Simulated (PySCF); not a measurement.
Bonds: Cr1-C2, Cr1-C3, Cr1-C4, Cr1-C5, Cr1-C6, Cr1-Si12, Cr1-C16, Cr1-C18, Cr1-C20, C2-C3, C2-C6, C3-C4, C4-C5, C5-C6, C16-O17, C18-O19, C20-O21. C2 carries H7; C3 carries H8; C4 carries H9; C5 carries H10; C6 carries H11; Si12 carries H13, H14, H15.

Non-relativistic, no solvent, equivalent nuclei averaged, single conformer. PBE0-D3(BJ)/def2-SVP structure; NMR shieldings at B3LYP/pcSseg-1 (pcSseg-2 on Cr)/GIAO; PySCF 2.14.

Shifts are taken against calculated references (same method and geometry level): TMS for ¹³C (σref 179.24), ¹H (σref 31.38), ²⁹Si (σref 337.86); ⁵³Cr (σref -2841.46) against CrO4 2-; H2O for ¹⁷O (σref 334.04).

| atoms | nucleus | count | δ (ppm) |
| --- | --- | --- | --- |
| H7/H8/H9/H10/H11 | ¹H | 5 | 4.35 |
| O17/O21 | ¹⁷O | 2 | ? |
| C16/C20 | ¹³C | 2 | 245.8 |
| H13/H14/H15 | ¹H | 3 | 4.09 |
| O19 | ¹⁷O | 1 | 456.4 |
| C18 | ¹³C | 1 | ? |
| Si12 | ²⁹Si | 1 | -32.9 |
| C2/C3/C4/C5/C6 | ¹³C | 5 | 92.2 |
| Cr1 | ⁵³Cr | 1 | ? |

Problem. Fill in the missing shifts.

Solution. 
- C18: 254.3 ppm, carbon bonded to Cr, O
- Cr1: -1863 ppm, Cr bonded to 8 C, Si
- O17/O21: 449.7 ppm, oxygen bonded to C

Shifts are as computed, not scaled to solution data. Of 1328 compounds with measured shifts, 309 miss one by over three times the rms of a fit or turn the order of signals round; such compounds aren't used in these exercises. Signals without a measured value on file couldn't be tested in this way. Unscaled 17O shifts of doubly bonded oxygen tend to come out too high, by tens of ppm or more. Experimental scales use liquid or dissolved standards, which lie at an offset from isolated H2O (liquid H2O: subtract about 36 ppm).

Timing: the B3LYP/pcSseg-1 Cr:pcSseg-2 NMR shielding run behind this (21 atoms in its input) took 80 s (wall time) on 2 threads of Intel Xeon Platinum 8124M, with a peak memory of 2.5 GiB. The host was shared with other jobs.
